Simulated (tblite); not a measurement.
C₅H₁₁O₂P.
Structure used (GFN2-xTB), in Å, numbered top down from 1:
```xyz
19
C5H11O2P angstrom
C     -0.663    2.591    0.205
C     -0.975    1.321    0.396
P     -0.041    0.044   -0.491
O      1.005    0.552   -1.390
C      0.583   -1.123    0.790
C      1.722   -0.453    1.543
C     -1.293   -0.937   -1.457
O     -0.579   -1.854   -2.233
H      0.140    2.847   -0.469
H     -1.174    3.403    0.697
H     -1.764    1.004    1.061
H     -0.225   -1.417    1.460
H      0.938   -2.009    0.257
H      1.355    0.411    2.097
H      2.190   -1.144    2.242
H      2.473   -0.106    0.835
H     -1.969   -1.503   -0.815
H     -1.880   -0.245   -2.080
H      0.147   -1.371   -2.655
```

Computed with GFN2-xTB (tblite): harmonic, unscaled wavenumbers at the GFN2-xTB geometry, gas phase. This tight-binding method is rough: wavenumbers can miss measured ones by several per cent, in bad cases by 10 to 20. One conformer, not necessarily the lowest.

Harmonic wavenumbers (cm⁻¹): 62.6, 63.1, 82.9, 129.8, 162.0, 175.2, 207.7, 240.9, 262.3, 311.7, 394.6, 425.0, 465.1, 544.8, 650.5, 717.8, 727.9, 776.4, 830.0, 909.1, 963.8, 982.1, 1001.4, 1013.8, 1068.0, 1078.9, 1108.4, 1210.3, 1225.1, 1231.3, 1247.6, 1260.0, 1316.3, 1378.1, 1405.7, 1430.3, 1436.0, 1488.0, 1495.4, 1661.5, 2839.0, 2947.1, 2977.5, 2986.6, 3016.0, 3024.2, 3032.2, 3061.4, 3083.7, 3114.4, 3452.5.

A = 1971, B = 1472, C = 1081 MHz; mass 134.050 u (most abundant isotopes); point group C1, symmetry number 1.

**Question.** What is the zero-point energy?

**Answer.** Half the sum of the wavenumbers: 33338 cm⁻¹ = 95.32 kcal/mol.

**Question.** Give the ideal-gas entropy at 298.15 K and 1 bar in the rigid-rotor, harmonic-oscillator model (classical rotation).

**Answer.** Translation 40.62, rotation 29.02, vibration 32.80: S = 102.4 cal/(mol K).

**Question.** And Cp and H(298.15 K) − H(0)?

**Answer.** Cp = 40.29 cal/(mol K), of which vibrations give 32.34 (their classical limit is 51 R = 101.3); H(298.15 K) − H(0) = 7.49 kcal/mol without the zero-point energy, 5.12 from vibrations.

**Question.** How do the functions run with temperature in this model?

**Answer.** 
```tsv
T (K)	S (cal/(mol K))	Cp (cal/(mol K))	H − H(0) (kcal/mol)	G − H(0) (kcal/mol)	ln q(vib)
50	58.7	14.1	0.51	-2.42	0.50
100	70.7	20.9	1.39	-5.67	1.88
373.15	112.3	47.4	10.78	-31.10	10.01
500	127.6	57.8	17.48	-46.33	13.52
750	154.0	72.4	33.89	-81.64	20.05
1000	176.3	82.0	53.26	-123.00	26.02
```

q(vib) and H(0) count from the zero-point level.

**Question.** Blend soft modes into free rotors: weight 1/[1 + (100 cm⁻¹/ν̃)⁴] for the oscillator and the rest for a rotor with moment μB/(μ + B), μ = h/(8π²ν), B = 10⁻⁴⁴ kg m². What vibrational entropy results?

**Answer.** 30.36 cal/(mol K) in place of 32.80, which changes −T·S at 298.15 K by +0.73 kcal/mol.

**Question.** What must be added to the electronic energy to get the Gibbs energy at 298.15 K and 1 bar?

**Answer.** ZPE + [H(298.15 K) − H(0)] − T·S = 95.32 + 7.49 − 30.54 = 72.27 kcal/mol.

**Question.** Which modes carry the vibrational entropy at 298.15 K?

**Answer.** 62.6 cm⁻¹: 4.37; 63.1 cm⁻¹: 4.36; 82.9 cm⁻¹: 3.82; 129.8 cm⁻¹: 2.95; 162.0 cm⁻¹: 2.53; 175.2 cm⁻¹: 2.38 cal/(mol K); the other 45 give 12.39 together.

Hindered rotation and anharmonicity are outside this model. Other conformers, if any are populated, would add a mixing term that is left out. The structure is chiral; the term R ln 2 for an equal mix with its mirror image is left out.
